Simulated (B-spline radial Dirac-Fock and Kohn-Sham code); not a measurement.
Auger decay of the 3d5/2 hole in Cf⁷⁺

System: Cf⁷⁺, [Rn] 5f5.

These are calculated numbers from a radial atomic solver; the model is independent-particle radiative and Coulomb Auger rates from relativistic LDA hole-state orbitals, with Dirac-Fock energies. Kinetic energies are configuration averages from the vacuum level; the two-hole energies are estimated from single-hole states.

```csv
transition,kinetic energy (eV),width (meV),share (%)
M5-N1N5,1324.5,128,3.1
M5-N2N5,1513.8,128,3.1
M5-N1N7,1735.8,75.2,1.8
M5-N3N5,1853.0,181,4.4
M5-N2N7,1926.1,50.3,1.2
M5-N4N5,2149.7,263,6.4
M5-N5N5,2210.7,287,7.0
M5-N4N7,2562.5,163,3.9
M5-N5N6,2607.1,254,6.1
M5-N5N7,2625.8,412,10.0
M5-N5O3,2907.8,45.5,1.1
M5-N6N7,3019.2,740,17.9
M5-N5O4,3030.4,55.0,1.3
M5-N7N7,3036.4,504,12.2
M5-N5O5,3044.5,101,2.5
M5-N7O5,3458.2,67.4,1.6
```

The listed channels hold 84 % of the non-radiative rate. Summed by principal shells, of 4.13 eV in all: MNN 80.8 %, MNO 17.2 %, MOO 1.0 %, MNP 0.9 %.
